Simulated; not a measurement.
Born–Oppenheimer molecular dynamics of CH2BNO (6 atoms, charge 0, multiplicity 1). It starts from a relaxed structure.

Level of theory: RKS B3LYP-D4/def2-SVP.

```yaml
ensemble: NVE (velocity Verlet)
time_step: 0.25 fs
steps_asked: 250
starting_velocities_drawn_for: 400 K
seed: 17449
```

First frame:

```xyz
6
Properties=species:S:1:pos:R:3
B -0.581 0.791 -0.172
O 0.326 0.111 0.618
C 0.840 -1.041 0.327
N 1.334 -2.071 0.123
H -0.938 0.300 -1.209
H -0.939 1.846 0.267
```

(1) How far do the bonds stretch over the last three quarters of this one trajectory? (Pairs bonded in most of those frames.)

Answers

(1) 
| bond | mean (Å) | spread (Å) | shortest | longest |
| --- | --- | --- | --- | --- |
| B1–O2 | 1.383 | 0.011 | 1.36 | 1.40 |
| B1–H5 | 1.210 | 0.061 | 1.12 | 1.29 |
| B1–H6 | 1.202 | 0.046 | 1.14 | 1.27 |
| O2–C3 | 1.297 | 0.012 | 1.28 | 1.32 |
| C3–N4 | 1.158 | 0.008 | 1.14 | 1.17 |

Mean temperature of the second half: 188 K. The conserved energy stayed within 0.094 meV per atom of its start (net change 0.053 meV per atom), so the integration is sound. Over the second half the temperature averaged 0.47 of the 400 K drawn at the start: a run that starts near a minimum puts about half its kinetic energy into the potential. A run of 0.062 ps of so small a system gives no equilibrium averages.

The run took 4.8 min on 1 thread of Arm Neoverse V1, on a shared host, peak memory 0.11 GiB.
